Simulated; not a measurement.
C2H3AlN, SMILES `[C-]#[N+][Al-][CH3]` (charge -1, multiplicity 3).

Z-matrix (Å, degrees):
```
C
H 1 1.0946
H 1 1.0951 2 107.92
H 1 1.0952 2 107.90 3 -116.82
Al 1 2.0087 2 110.37 4 -121.50
N 5 1.8821 1 112.04 2 179.30
C 6 1.1717 1 145.78 2 178.88
```
Charge -1, spin multiplicity 3.

**Question.** Give the CASSCF energy and the corrected energy for frozen-core SC-NEVPT2@CASSCF(2e,2o)/aug-cc-pVTZ // PBE0-D3(BJ)/def2-TZVPD run with an electronic-structure code.

**Answer.** 
A triplet in a (2e,2o) space is a single configuration with one electron in each active orbital, so the CASSCF energy equals the restricted open-shell Hartree-Fock energy, -373.9091 Ha. The corrected energy comes out as -374.4841 Ha.
